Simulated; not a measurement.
Isolated molecules relaxed with PBE0-D4/def2-TZVP; ΔE leaves out vibrations. CCSD(T)/CBS is the MP2 limit (def2-TZVPP, def2-QZVPP) plus CCSD(T) − MP2 in def2-TZVPP, frozen cores. DFT in def2-TZVPP.

`[SiH3]C1(Cl)CC1` → `C[Si]1(Cl)CC1`  (isomerisation)

| level | ΔE (kJ/mol) |
| --- | --- |
| r2SCAN-D4 | -196.7 |
| HF/CBS(def2) | -177.6 |

Task: What does CCSD(T)/CBS give? (An estimate is asked.)

Result: Computed: -188.0 kJ/mol. The listed levels differ from it by -8.7, 10.4 kJ/mol.

Largest T1 diagnostic among the species: 0.010.

In def2-TZVPP, CCSD(T) changes the Hartree–Fock value by −6.4 kJ/mol (the triples alone add +0.3 kJ/mol) and MP2 changes it by −10.4 kJ/mol.

CCSD(T)/CBS has its own doubt, a few kJ/mol and more with outer-core shells, so smaller differences from it don't rank the levels.

Wall time of a run on species here: PBE0-D4/def2-TZVP vibrational analysis, 3.3 min. It ran on 4 threads (processor not recorded). Development build of the program.
